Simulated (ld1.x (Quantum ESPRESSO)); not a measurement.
Building the RRKJ potential for magnesium (Mg) (LDA (PZ), non-relativistic).

ld1.x (Quantum ESPRESSO) 7.5 was run on this input:

```
&input
   title='Mg', zed=12., rel=0, dft='PZ', iswitch=3,
   config='[Ne] 3s2 3p0',
   nld=2, rlderiv=1.25, eminld=-8.0, emaxld=5.0, deld=0.04
 /
 &inputp
   pseudotype=2, tm=.false., lloc=0,
   nlcc=.true., new_core_ps=.true.,
   file_pseudopw='Mg.UPF', file_wfcaegen='ae.wfc', file_wfcncgen='nc.wfc', file_beta='beta', file_chi='chi'
 /
2
2P  2  1   6.00   0.00  1.15  1.15  0.0
2S  1  0   2.00   0.00  1.00  1.00  0.0
 &test
   configts(1)='2s2 2p6 3s2 3p0'
 /
```

Command:

```bash
ld1.x < Mg.in > Mg.out
```

Resulting log (shortened: banner, matrices, multipoles, cross overlaps and the repeated all-electron block are left out):

```
Program LD1 v.7.5
     --------------------------- All-electron run ----------------------------

     Mg

     atomic number is 12.00
     dft =PZ   lsd =0 sic =0 latt =0  beta=0.20 tr2=1.0E-14
     Exchange-correlation= PZ
                           (   1   1   0   0   0   0   0)
     mesh =1129 r(mesh) = 100.99726 a.u. xmin = -7.00 dx = 0.01250
     1 Ry =  13.60569312 eV

     n l     nl                  e(Ry)          e(Ha)          e(eV)
     1 0     1S 1( 2.00)       -91.9464       -45.9732     -1250.9939
     2 0     2S 1( 2.00)        -5.8060        -2.9030       -78.9944
     2 1     2P 1( 6.00)        -3.4365        -1.7183       -46.7562
     3 0     3S 1( 2.00)        -0.3513        -0.1757        -4.7803
     3 1     3P 1( 0.00)        -0.1018        -0.0509        -1.3845

     final scf error:  8.1E-15 reached in  27 iterations

     Etot =    -398.265417 Ry,    -199.132708 Ha,   -5418.677041 eV

     Ekin =     397.082304 Ry,     198.541152 Ha,    5402.579973 eV
     Encl =    -955.794817 Ry,    -477.897408 Ha,  -13004.250967 eV
     Eh   =     191.343422 Ry,      95.671711 Ha,    2603.359876 eV
     Exc  =     -30.896325 Ry,     -15.448163 Ha,    -420.365923 eV

     normalization and overlap integrals

     s(1S/1S) =  1.000000  <r> =   0.1314  <r2> =    0.0233  r(max) =   0.0854
     s(2S/2S) =  1.000000  <r> =   0.7026  <r2> =    0.5951  r(max) =   0.5502
     s(2P/2P) =  1.000000  <r> =   0.6911  <r2> =    0.6150  r(max) =   0.4796
     s(3S/3S) =  1.000000  <r> =   3.1356  <r2> =   11.5562  r(max) =   2.5284
     s(3P/3P) =  1.000000  <r> =   4.5192  <r2> =   24.6017  r(max) =   3.4994

     ------------------------ End of All-electron run ------------------------

     --------------------- Generating NC pseudopotential ---------------------

      Generating local pot.: lloc=0, matching radius rcloc =   1.0000

      Computing core charge for nlcc:

       r > 0.19 : true rho core
      Core charge pseudized with two Bessel functions
      Integrated core pseudo-charge :   3.59

      Wfc   2P  rcut= 1.150  Estimated cut-off energy=      136.24 Ry
      This function has    0 nodes for 0 < r <    1.150

     ------------------- End of pseudopotential generation -------------------

     Computing logarithmic derivative in   1.24778
     Computing logarithmic derivative in   1.24778
     Computing the partial wave expansion
       no projector for channel:   0
     R is outside the sphere for l=    1 j= 0.00

     ---------------------- Testing the pseudopotential ----------------------

     Mg

     atomic number is 12.00   valence charge is 10.00
     dft =PZ   lsd =0 sic =0 latt =0  beta=0.20 tr2=1.0E-14
     mesh =1129 r(mesh) = 100.99726 xmin = -7.00 dx = 0.01250

     n l     nl             e AE (Ry)        e PS (Ry)    De AE-PS (Ry)
     1 0     2S   1( 2.00)       -5.80598       -5.80598       -0.00000
     2 1     2P   1( 6.00)       -3.43652       -3.43652       -0.00000
     2 0     3S   1( 2.00)       -0.35134       -0.35990        0.00856  !
     3 1     3P   1( 0.00)       -0.10176       -0.10053       -0.00123

     eps = 5.5E-15  iter = 19

     Etot =    -398.265417 Ry,    -199.132708 Ha,   -5418.677041 eV
     Etotps =  -132.328550 Ry,     -66.164275 Ha,   -1800.421647 eV

     Ekin =      79.749651 Ry,      39.874825 Ha,    1085.049273 eV
     Encl =    -248.301956 Ry,    -124.150978 Ha,   -3378.320221 eV
     Ehrt =      95.222493 Ry,      47.611247 Ha,    1295.568024 eV
     Ecxc =     -25.995572 Ry,     -12.997786 Ha,    -353.687782 eV
     (Ecc =      -8.742154 Ry,      -4.371077 Ha,    -118.943061 eV)
     Epseu=     -33.003165 Ry,     -16.501583 Ha,    -449.030940 eV

     ---------------------- End of pseudopotential test ----------------------
```

ld1.x takes every shell without a wave as core, so the model core holds the 3s electrons as well and exchange and correlation see them twice. This cancels in the reference configuration, but the file is broken for other ones, and its errors say nothing about a proper core correction.

Generation and configuration tests took about 0.86 s on one core of a shared server CPU.

Transferability test of the new file with ld1.x, input:

```
&input
   title='Mg', zed=12., rel=0, dft='PZ', iswitch=2,
   config='[Ne] 3s2 3p0'
 /
 &test
   file_pseudo='Mg.UPF', nconf=10,
   configts(1)='2s2 2p6 3s2 3p0',
   configts(2)='2s2 2p6 3s1 3p0',
   configts(3)='2s2 2p6 3s0 3p0',
   configts(4)='2s2 2p6 3s1.5 3p0',
   configts(5)='2s2 2p6 3s0 3p1',
   configts(6)='2s1 2p6 3s2 3p0',
   configts(7)='2s2 2p6 3s1 3p1',
   configts(8)='2s2 2p6 3s0 3p2',
   configts(9)='2s2 2p6 3s1 3p0', lsdts(9)=1,
   configts(10)='2s2 2p6 3s1.5 3p0', lsdts(10)=1
 /
```

```bash
ld1.x < Mg.test.in > Mg.test.out
```

Pseudopotential blocks of its output, shortened (energy terms left out):

```
     ---------------------- Testing the pseudopotential ----------------------

     n l     nl             e AE (Ry)        e PS (Ry)    De AE-PS (Ry)
     1 0     2S   1( 2.00)       -5.80598       -5.80598       -0.00000
     2 1     2P   1( 6.00)       -3.43652       -3.43652       -0.00000
     2 0     3S   1( 2.00)       -0.35134       -0.35990        0.00856  !
     3 1     3P   1( 0.00)       -0.10176       -0.10053       -0.00123

     eps = 5.9E-15  iter = 29

     Etot =    -398.265417 Ry,    -199.132708 Ha,   -5418.677041 eV
     Etotps =  -132.328550 Ry,     -66.164275 Ha,   -1800.421646 eV

     ---------------------- End of pseudopotential test ----------------------

          ---------------------- Testing the pseudopotential ----------------------

     n l     nl             e AE (Ry)        e PS (Ry)    De AE-PS (Ry)
     1 0     2S   1( 2.00)       -6.47485       -6.49378        0.01893  !
     2 1     2P   1( 6.00)       -4.10440       -4.12260        0.01819  !
     2 0     3S   1( 1.00)       -0.84591       -0.89140        0.04550  !
     3 1     3P   1( 0.00)       -0.52690       -0.55940        0.03250  !

     eps = 7.3E-15  iter = 14

     Etot =    -397.672908 Ry,    -198.836454 Ha,   -5410.615556 eV
     Etotps =  -131.710986 Ry,     -65.855493 Ha,   -1792.019255 eV
     dEtot_ae =       0.592508 Ry
     dEtot_ps =       0.617564 Ry,   Delta E=      -0.025056 Ry

     ---------------------- End of pseudopotential test ----------------------

          ---------------------- Testing the pseudopotential ----------------------

     n l     nl             e AE (Ry)        e PS (Ry)    De AE-PS (Ry)
     1 0     2S   1( 2.00)       -7.28572       -7.32677        0.04104  !
     2 1     2P   1( 6.00)       -4.91280       -4.95238        0.03958  !
     2 0     3S   1( 0.00)       -1.31514       -1.50329        0.18815  !
     3 1     3P   1( 0.00)       -0.92632       -1.11084        0.18452  !

     eps = 3.7E-16  iter =  9

     Etot =    -396.568689 Ry,    -198.284345 Ha,   -5395.591886 eV
     Etotps =  -130.518977 Ry,     -65.259489 Ha,   -1775.801154 eV
     dEtot_ae =       1.696728 Ry
     dEtot_ps =       1.809573 Ry,   Delta E=      -0.112845 Ry

     ---------------------- End of pseudopotential test ----------------------

          ---------------------- Testing the pseudopotential ----------------------

     n l     nl             e AE (Ry)        e PS (Ry)    De AE-PS (Ry)
     1 0     2S   1( 2.00)       -6.12021       -6.12952        0.00931  !
     2 1     2P   1( 6.00)       -3.75037       -3.75937        0.00900  !
     2 0     3S   1( 1.50)       -0.58943       -0.61354        0.02411  !
     3 1     3P   1( 0.00)       -0.30294       -0.31556        0.01262  !

     eps = 6.2E-15  iter = 21

     Etot =    -398.031151 Ry,    -199.015575 Ha,   -5415.489692 eV
     Etotps =  -132.086304 Ry,     -66.043152 Ha,   -1797.125714 eV
     dEtot_ae =       0.234266 Ry
     dEtot_ps =       0.242247 Ry,   Delta E=      -0.007981 Ry

     ---------------------- End of pseudopotential test ----------------------

          ---------------------- Testing the pseudopotential ----------------------

     n l     nl             e AE (Ry)        e PS (Ry)    De AE-PS (Ry)
     1 0     2S   1( 2.00)       -6.60546       -6.63318        0.02771  !
     2 1     2P   1( 6.00)       -4.23330       -4.26032        0.02702  !
     2 0     3S   1( 0.00)       -0.90250       -0.95342        0.05092  !
     3 1     3P   1( 1.00)       -0.57893       -0.60753        0.02860  !

     eps = 2.6E-15  iter = 14

     Etot =    -397.351894 Ry,    -198.675947 Ha,   -5406.247937 eV
     Etotps =  -131.371969 Ry,     -65.685985 Ha,   -1787.406697 eV
     dEtot_ae =       0.913522 Ry
     dEtot_ps =       0.956581 Ry,   Delta E=      -0.043059 Ry

     ---------------------- End of pseudopotential test ----------------------

          ---------------------- Testing the pseudopotential ----------------------

     n l     nl             e AE (Ry)        e PS (Ry)    De AE-PS (Ry)
     1 0     2S   1( 1.00)       -7.55334       -7.59381        0.04047  !
     2 1     2P   1( 6.00)       -5.19923       -5.20057        0.00134
     2 0     3S   1( 2.00)       -1.04917       -1.07606        0.02690  !
     3 1     3P   1( 0.00)       -0.66703       -0.66754        0.00051

     eps = 3.0E-15  iter = 18

     Etot =    -391.606283 Ry,    -195.803141 Ha,   -5328.074905 eV
     Etotps =  -125.649197 Ry,     -62.824598 Ha,   -1709.544410 eV
     dEtot_ae =       6.659134 Ry
     dEtot_ps =       6.679354 Ry,   Delta E=      -0.020220 Ry

     ---------------------- End of pseudopotential test ----------------------

          ---------------------- Testing the pseudopotential ----------------------

     n l     nl             e AE (Ry)        e PS (Ry)    De AE-PS (Ry)
     1 0     2S   1( 2.00)       -5.95652       -5.96147        0.00496
     2 1     2P   1( 6.00)       -3.58589       -3.59073        0.00483
     2 0     3S   1( 1.00)       -0.42295       -0.43611        0.01316  !
     3 1     3P   1( 1.00)       -0.15670       -0.15336       -0.00334

     eps = 7.9E-15  iter = 27

     Etot =    -398.007659 Ry,    -199.003829 Ha,   -5415.170067 eV
     Etotps =  -132.057371 Ry,     -66.028686 Ha,   -1796.732069 eV
     dEtot_ae =       0.257758 Ry
     dEtot_ps =       0.271179 Ry,   Delta E=      -0.013421 Ry

     ---------------------- End of pseudopotential test ----------------------

          ---------------------- Testing the pseudopotential ----------------------

     n l     nl             e AE (Ry)        e PS (Ry)    De AE-PS (Ry)
     1 0     2S   1( 2.00)       -6.08986       -6.10148        0.01162  !
     2 1     2P   1( 6.00)       -3.71782       -3.72925        0.01142  !
     2 0     3S   1( 0.00)       -0.47949       -0.49812        0.01863  !
     3 1     3P   1( 2.00)       -0.19844       -0.19508       -0.00336

     eps = 2.9E-15  iter = 23

     Etot =    -397.733738 Ry,    -198.866869 Ha,   -5411.443190 eV
     Etotps =  -131.764190 Ry,     -65.882095 Ha,   -1792.743136 eV
     dEtot_ae =       0.531678 Ry
     dEtot_ps =       0.564360 Ry,   Delta E=      -0.032682 Ry

     ---------------------- End of pseudopotential test ----------------------

          ---------------------- Testing the pseudopotential ----------------------

     n l     nl             e AE (Ry)        e PS (Ry)    De AE-PS (Ry)
     1 0     2S   1( 1.00)       -6.47289       -6.49398        0.02109  !
     2 1     2P   1( 3.00)       -4.10304       -4.12328        0.02024  !
     2 0     3S   1( 1.00)       -0.88029       -0.91366        0.03336  !
     3 1     3P   1( 0.00)       -0.55495       -0.57683        0.02188  !
     1 0     2S   2( 1.00)       -6.46351       -6.48433        0.02082  !
     2 1     2P   2( 3.00)       -4.09209       -4.11268        0.02059  !
     2 0     3S   2( 0.00)       -0.76421       -0.86064        0.09643  !
     3 1     3P   2( 0.00)       -0.45456       -0.53568        0.08113  !

     eps = 4.2E-15  iter = 14

     Etot =    -397.696437 Ry,    -198.848218 Ha,   -5410.935674 eV
     Etotps =  -131.724129 Ry,     -65.862064 Ha,   -1792.198072 eV
     dEtot_ae =       0.568980 Ry
     dEtot_ps =       0.604422 Ry,   Delta E=      -0.035442 Ry

     ---------------------- End of pseudopotential test ----------------------

          ---------------------- Testing the pseudopotential ----------------------

     n l     nl             e AE (Ry)        e PS (Ry)    De AE-PS (Ry)
     1 0     2S   1( 1.00)       -6.12091       -6.13061        0.00970  !
     2 1     2P   1( 3.00)       -3.75134       -3.76067        0.00932  !
     2 0     3S   1( 1.00)       -0.60442       -0.62389        0.01947  !
     3 1     3P   1( 0.00)       -0.31431       -0.32315        0.00884  !
     1 0     2S   2( 1.00)       -6.11680       -6.12634        0.00954  !
     2 1     2P   2( 3.00)       -3.74664       -3.75599        0.00935  !
     2 0     3S   2( 0.50)       -0.57067       -0.60149        0.03082  !
     3 1     3P   2( 0.00)       -0.28871       -0.30682        0.01811  !

     eps = 4.4E-15  iter = 21

     Etot =    -398.035338 Ry,    -199.017669 Ha,   -5415.546654 eV
     Etotps =  -132.089101 Ry,     -66.044550 Ha,   -1797.163772 eV
     dEtot_ae =       0.230079 Ry
     dEtot_ps =       0.239449 Ry,   Delta E=      -0.009370 Ry

     ---------------------- End of pseudopotential test ----------------------
```
